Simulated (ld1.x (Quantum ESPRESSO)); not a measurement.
## Varying the TM potential for actinium

Base potential:

```
Element                 : Ac
Generator               : ld1.x (Quantum ESPRESSO) 7.5
Type                    : norm-conserving Troullier–Martins (Kleinman–Bylander form)
Functional              : PBE
Relativity              : scalar-relativistic
Frozen core             : [Rn]
Valence charge          : 3
Reference configuration : 5f0 6d1 7s0 7p0 (charge +2)
Partial waves           : 7p (bound, empty): rc 4.20 bohr; 6d (bound): rc 3.65 bohr; 5f (bound, empty): rc 1.60 bohr; 7s (bound, empty): rc 3.20 bohr
Local potential         : the s channel
Core correction         : a·sin(br)/r model core, default radius (core density twice the valence density)
```

All-electron outer shells of the reference configuration (PBE, scalar-relativistic, ld1.x):

```json
{"shell": "6s", "level (eV)": "-53.08", "outermost node (bohr)": "0.83", "outermost maximum (bohr)": "1.45"}
{"shell": "6p", "level (eV)": "-32.49", "outermost node (bohr)": "0.95", "outermost maximum (bohr)": "1.75"}
{"shell": "7s", "level (eV)": "-13.92", "outermost node (bohr)": "1.88", "outermost maximum (bohr)": "3.44"}
{"shell": "6d", "level (eV)": "-13.36", "outermost node (bohr)": "1.17", "outermost maximum (bohr)": "2.49"}
{"shell": "5f", "level (eV)": "-12.13", "outermost node (bohr)": "0.47", "outermost maximum (bohr)": "1.25"}
{"shell": "7p", "level (eV)": "-9.64", "outermost node (bohr)": "2.32", "outermost maximum (bohr)": "4.37"}
```

Cutoffs, loose and tight: the cutoffs (Ry, on a coarse ladder) from which the occupation-weighted sum of valence levels, in a spherical-Bessel basis at the reference potential, stays within 10 and 1 mRy of its value at 400 Ry. They do not see the model core or the augmentation charge, which bear on the density cutoff. Test errors are all-electron minus pseudo excitation energies from the reference, over the configurations 5f0 6d1 7s2 7p0; 5f0 6d1 7s1 7p0; 5f0 6d1 7s1.5 7p0; 5f0 6d1 7s0 7p1; 5f1 6d1 7s0 7p0; 5f0 6d0 7s2 7p1; 5f0 6d1.5 7s1.5 7p0. A dash means not determined; rows that change the core or the reference have their own tests. The largest error is taken over the tests solved by every variant that gives reliable tests at all: 5f0 6d0 7s2 7p1; 5f0 6d1 7s0 7p1; 5f0 6d1 7s1 7p0; 5f0 6d1 7s1.5 7p0; 5f0 6d1 7s2 7p0; 5f0 6d1.5 7s1.5 7p0.

For the base: The cutoffs count occupied waves only; the empty 5f level needs 80 Ry at the loose tolerance.

The default core radius of the base comes out at 3.15 bohr.

```csv
change,outcome,"cutoff, loose","cutoff, tight",bound ghosts,largest test error (meV)
base,generated,8 Ry,10 Ry,none,-32
core correction none,generated,8 Ry,10 Ry,none,+728
core correction a·sin(br)/r model core inside 0.76 bohr,generated,8 Ry,10 Ry,none,-61
core correction a·sin(br)/r model core inside 1.12 bohr,generated,8 Ry,10 Ry,none,-61
core correction a·sin(br)/r model core inside 1.34 bohr,generated,8 Ry,10 Ry,none,-61
core correction a·sin(br)/r model core inside 1.54 bohr,generated,8 Ry,10 Ry,none,-61
core correction a·sin(br)/r model core inside 1.80 bohr,generated,8 Ry,10 Ry,none,-61
```

Time and hardware: 7 timed runs behind this took 1.9 to 2.9 s of wall time each (median 2 s), on one thread (processor not recorded).
